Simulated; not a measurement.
Values are calculated unless marked as measured or tabulated.
Bk4+, 93 electrons, occupied as [Rn] 5f7. Level of theory: Dirac Kohn-Sham, BLYP, spin-unpolarised, spherical densities, point nucleus; open shells are shared between the two j in proportion to 2j + 1; speed of light set to 13703.6 atomic units (100 times the physical value, a model run) (a radial shooting solver on a logarithmic mesh with Libxc functionals).

Radial electron density D(r) = 4 pi r^2 rho(r):

```
   r/bohr * D(r) (the largest magnitude, 182, reaches the edge; | marks zero)
 0.001444 |   *
 0.001941 |     *
 0.002589 |         *
  0.00348 |              *
 0.004642 |                     *
 0.006241 |                            *
 0.008324 |                                  *
  0.01119 |                                     *
  0.01505 |                                    *
  0.02007 |                                  *
  0.02698 |                                      *
  0.03599 |                                                *
  0.04838 |                                                      *
  0.06453 |                                                 *
  0.08676 |                                               *
   0.1166 |                                                     *
   0.1556 |                                             *
   0.2092 |                                   *
    0.279 |                                        *
   0.3751 |                           *
   0.5003 |             *
   0.6726 |             *
   0.9043 |        *
    1.206 |    *
    1.622 |  *
    2.163 |*
    2.908 *
    3.878 *
    5.214 *
```

D(r) has 5 maxima, at r = 0.0117, 0.0480, 0.119, 0.279, 0.641 bohr, and minima at 0.0197, 0.0788, 0.206, 0.551 bohr, inside which lie 1.90, 11.42, 31.02, 62.38 electrons.

The calculation behind this took 0.22 s of wall time on one thread (processor not recorded).
